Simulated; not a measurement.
Species: disilicon carbide, CSi2 (charge 0, singlet). SMILES: [Si]=C=[Si]

Atoms: Si1, C2, Si3. Bonds: Si1-C2, C2-Si3.

Optimised bond lengths (Å) and angles (degrees) at several levels: HF/def2-TZVP with the program; PBE/def2-TZVP with the program; wB97X-V/def2-TZVP with the program.

```
coordinate  HF/def2-TZVP  PBE/def2-TZVP  wB97X-V/def2-TZVP
----------  ------------  -------------  -----------------
Si1-C2             1.668     (withheld)              1.680
C2-Si3             1.668     (withheld)              1.680
Si1-C2-Si3         131.4     (withheld)              116.5
```

Task: Some entries are withheld; supply them.

Result: 
- Si1-C2, PBE/def2-TZVP: 1.707
- C2-Si3, PBE/def2-TZVP: 1.707
- Si1-C2-Si3, PBE/def2-TZVP: 122.3
